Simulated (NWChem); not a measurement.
CH₅AlF₂S; SMILES of its parts S.[F][Al]([F])[CH3]

```xyz
10

Al     0.0869     0.6792     0.0000
F      1.0191     0.6058    -1.4131
F      1.0191     0.6058     1.4131
C     -1.6652     1.5225     0.0000
H     -2.2528     1.2396     0.8977
H     -2.2528     1.2396    -0.8977
H     -1.5751     2.6291     0.0000
S     -0.2940    -1.8852     0.0000
H      0.6517    -1.9070    -0.9843
H      0.6517    -1.9070     0.9843
```
Atoms are numbered in this order, from 1.

All runs: NWChem. All runs use the structure optimised with PBE-D3(BJ)/def2-SVP.

For level B3LYP/def2-SVPD:

orbital gap (eV): 7.32

Question: What are these values for level B3LYP/def2-TZVPP?

Answer: The orbital gap (eV) is 7.18.
